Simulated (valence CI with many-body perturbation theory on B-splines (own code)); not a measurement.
**Level structure of Cm90+**

Calculated by configuration interaction combined with many-body perturbation theory (CI+MBPT): four valence electrons over a frozen Dirac-Fock core [He], a basis of 9 s, 9 p, 8 d, 6 f, 3 g, 1 h functions for each j, with the one-electron correlation potential Σ1, the two-electron term Σ2, the three-electron term Σ3, Breit, model QED; selected CI, second order for the rest (own B-spline code, finite nucleus).

No measured spectrum was set against this ion. As an estimate, large intervals hold to a few tenths of a per cent, small ones and those within an open d or f shell to about a per cent.

Levels 1 to 40 of 40, with energies above the lowest level, (2s^2 2p1/2^2) J=0. "Leading %" is the weight of the configuration and term that name the level; weights of strongly mixed levels are sums over their largest components and can fall short. In the jj column 3d3/2^4 stands for four electrons in 3d with j = 3/2. Lifetimes count E1, E2, E3, M1 and M2 decay at the calculated energies, and are blank where another channel may lead or the interval is too uncertain; long ones can be off by a factor of two.

| No. | Configuration | Term | J | E (eV) | Leading % | Lifetime | Second component | Leading jj |
| --- | --- | --- | --- | --- | --- | --- | --- | --- |
| 1 | 2s2 2p2 | 3P | 0 | 0 | 67 |  | 33 % 2s2 2p2 1S | 2s^2 2p1/2^2 (100 %) |
| 2 | 2s2 2p2 | 3P | 1 | 4934 | 100 | 1.48 ps |  | 2s^2 2p1/2 2p3/2 (100 %) |
| 3 | 2s2 2p2 | 1D | 2 | 4950 | 66 | 86.3 ps | 34 % 2s2 2p2 3P | 2s^2 2p1/2 2p3/2 (100 %) |
| 4 | 2s 2p3 | 3P° | 2 | 5410 | 50 | 14.7 ps | 24 % 2s 2p3 5S° | 2s 2p1/2^2 2p3/2 (100 %) |
| 5 | 2s 2p3 | 1P° | 1 | 5538 | 32 | 5.12 fs | 29 % 2s 2p3 3D° | 2s 2p1/2^2 2p3/2 (100 %) |
| 6 | 2s2 2p2 | 3P | 2 | 9943 | 66 | 440 fs | 34 % 2s2 2p2 1D | 2s^2 2p3/2^2 (99 %) |
| 7 | 2s2 2p2 | 1S | 0 | 10037 | 67 | 420 fs | 33 % 2s2 2p2 3P | 2s^2 2p3/2^2 (99 %) |
| 8 | 2s 2p3 | 5S° | 2 | 10311 | 51 | 20.6 fs | 46 % 2s 2p3 3D° | 2s 2p1/2 2p3/2^2 (100 %) |
| 9 | 2s 2p3 | 3D° | 3 | 10357 | 100 | 21.9 fs |  | 2s 2p1/2 2p3/2^2 (100 %) |
| 10 | 2s 2p3 | 3P° | 0 | 10465 | 100 | 6.65 fs |  | 2s 2p1/2 2p3/2^2 (100 %) |
| 11 | 2s 2p3 | 3S° | 1 | 10497 | 54 | 3.36 fs | 44 % 2s 2p3 3D° | 2s 2p1/2 2p3/2^2 (100 %) |
| 12 | 2s 2p3 | 1D° | 2 | 10500 | 74 | 3.41 fs | 21 % 2s 2p3 3D° | 2s 2p1/2 2p3/2^2 (100 %) |
| 13 | 2s 2p3 | 3P° | 1 | 10508 | 65 | 6.30 fs | 33 % 2s 2p3 1P° | 2s 2p1/2 2p3/2^2 (100 %) |
| 14 | 2p4 | 3P | 2 | 11003 | 67 | 3.49 fs | 33 % 2p4 1D | 2p1/2^2 2p3/2^2 (99 %) |
| 15 | 2p4 | 1S | 0 | 11098 | 65 | 3.32 fs | 34 % 2p4 3P | 2p1/2^2 2p3/2^2 (99 %) |
| 16 | 2s 2p3 | 3P° | 2 | 15409 | 50 | 6.84 fs | 21 % 2s 2p3 5S° | 2s 2p3/2^3 (100 %) |
| 17 | 2s 2p3 | 1P° | 1 | 15536 | 34 | 2.83 fs | 27 % 2s 2p3 3D° | 2s 2p3/2^3 (100 %) |
| 18 | 2p4 | 3P | 1 | 15976 | 100 | 2.27 fs |  | 2p1/2 2p3/2^3 (100 %) |
| 19 | 2p4 | 1D | 2 | 15991 | 67 | 2.30 fs | 33 % 2p4 3P | 2p1/2 2p3/2^3 (100 %) |
| 20 | 2s2 2p 3s | 3P° | 0 | 19790 | 100 | 1.07 fs |  | 2s^2 2p1/2 3s (100 %) |
| 21 | 2s2 2p 3s | 3P° | 1 | 19794 | 67 | 920 as | 33 % 2s2 2p 3s 1P° | 2s^2 2p1/2 3s (100 %) |
| 22 | 2s2 2p 3p | 3D | 1 | 19924 | 74 | 64.3 fs | 22 % 2s2 2p 3p 1P | 2s^2 2p1/2 3p1/2 (100 %) |
| 23 | 2s2 2p 3p | 3P | 0 | 20005 | 66 | 37.6 fs | 33 % 2s2 2p 3p 1S | 2s^2 2p1/2 3p1/2 (99 %) |
| 24 | 2s 2p2 3s | 5P | 1 | 20237 | 39 | 1.07 fs | 33 % 2s 2p2 3s 3S | 2s 2p1/2^2 3s (100 %) |
| 25 | 2s 2p2 3s | 3P | 0 | 20298 | 67 | 1.12 fs | 32 % 2s 2p2 3s 1S | 2s 2p1/2^2 3s (99 %) |
| 26 | 2s 2p2 3p | 3P° | 1 | 20385 | 33 | 578 as | 19 % 2s 2p2 3p 5D° | 2s 2p1/2^2 3p1/2 (100 %) |
| 27 | 2s 2p2 3p | 3P° | 0 | 20388 | 54 | 51.8 fs | 39 % 2s 2p2 3p 5D° | 2s 2p1/2^2 3p1/2 (100 %) |
| 28 | 2p4 | 3P | 0 | 21039 | 66 | 1.70 fs | 34 % 2p4 1S | 2p3/2^4 (100 %) |
| 29 | 2s2 2p 3p | 3D | 2 | 21417 | 51 | 25.4 fs | 33 % 2s2 2p 3p 1D | 2s^2 2p1/2 3p3/2 (100 %) |
| 30 | 2s2 2p 3p | 3P | 1 | 21419 | 49 | 30.6 fs | 30 % 2s2 2p 3p 3S | 2s^2 2p1/2 3p3/2 (100 %) |
| 31 | 2s2 2p 3d | 3F° | 2 | 21506 | 75 | 1.27 fs | 20 % 2s2 2p 3d 1D° | 2s^2 2p1/2 3d3/2 (100 %) |
| 32 | 2s2 2p 3d | 3D° | 1 | 21535 | 50 | 141 as | 33 % 2s2 2p 3d 1P° | 2s^2 2p1/2 3d3/2 (100 %) |
| 33 | 2s2 2p 3d | 3P° | 2 | 21850 | 24 | 438 as | 18 % 2s2 2p 3d 3D° | 2s 2p1/2^2 3p3/2 (50 %) |
| 34 | 2s2 2p 3d | 3F° | 3 | 21867 | 45 | 222 as | 33 % 2s2 2p 3d 1F° | 2s^2 2p1/2 3d5/2 (100 %) |
| 35 | 2s 2p2 3p | 3D° | 1 | 21875 | 29 | 808 as | 22 % 2s 2p2 3p 1P° | 2s 2p1/2^2 3p3/2 (100 %) |
| 36 | 2s2 2p 3d | 3P° | 2 | 21880 | 24 | 430 as | 18 % 2s2 2p 3d 3D° | 2s^2 2p1/2 3d5/2 (50 %) |
| 37 | 2s 2p2 3d | 3D | 1 | 21956 | 49 | 1.34 fs | 33 % 2s 2p2 3d 5F | 2s 2p1/2^2 3d3/2 (100 %) |
| 38 | 2s 2p2 3d | 3D | 2 | 21961 | 30 | 1.18 fs | 15 % 2s 2p2 3d 3F | 2s 2p1/2^2 3d3/2 (100 %) |
| 39 | 2s 2p2 3d | 3D | 3 | 22305 | 40 | 222 as | 16 % 2s 2p2 3d 5D | 2s 2p1/2^2 3d5/2 (100 %) |
| 40 | 2s 2p2 3d | 3D | 2 | 22327 | 26 | 222 as | 24 % 2s 2p2 3d 3F | 2s 2p1/2^2 3d5/2 (100 %) |

The ionisation energy to 2s2 2p 2P°_1/2 of the next ion comes out as 34587 eV (NIST: 34600 ± 300 eV (theoretical)). All 40 levels together are meant to be complete up to 22366 eV.

The run behind this took 32 s on one thread of Arm Neoverse N1. The host was shared with other jobs, which can slow a run.
